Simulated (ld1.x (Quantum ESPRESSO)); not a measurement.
# Building the RRKJ potential for Pu (Z = 94) (PBEsol, scalar-relativistic).

```json
{"Element": "Pu", "Generator": "ld1.x (Quantum ESPRESSO) 7.5", "Type": "norm-conserving RRKJ (Kleinman–Bylander form)", "Functional": "PBEsol", "Relativity": "scalar-relativistic", "Frozen core": "[Xe] 4f14 5d10", "Valence charge": "16", "Reference configuration": "5f6 6s2 6p6 6d1 7s1 7p0", "Partial waves": "6s (bound): rc 0.65 bohr; 6p (bound): rc 2.70 bohr; 6d (bound): rc 3.05 bohr; 5f (bound): rc 1.35 bohr", "Local potential": "all-electron potential smoothed inside 1.90 bohr (lloc = -2)", "Core correction": "none", "rho0": "0.01"}
```

Occupied shells without a wave of their own: 7s. They enter only through the test configuration that unscreens the potential.

All-electron outer shells of the reference configuration (PBEsol, scalar-relativistic, ld1.x):

```tsv
shell	level (eV)	outermost node (bohr)	outermost maximum (bohr)
5p	-222.50	0.39	0.67
5d	-105.48	0.41	0.76
6s	-48.56	0.75	1.29
6p	-21.93	0.85	1.56
7s	-3.71	1.69	3.51
5f	-1.53	0.42	0.99
6d	-1.11	1.03	2.51
7p	-0.92	2.19	5.31
```

(1) Does this generation succeed?

Results:

(1) No. ld1.x (Quantum ESPRESSO) 7.5 stopped with "compute_phi: phi has nodes before r_c": the RRKJ expansion in Bessel functions gave a pseudo-wave with a node inside its radius. The 6s radius of 0.65 bohr lies inside the outermost node of the all-electron wave at 0.75 bohr. Before that it printed "This function has    1 nodes for 0 < r <    0.658".

Timing: the calculation behind this lasted 0.22 s of wall time on one thread (processor not recorded).
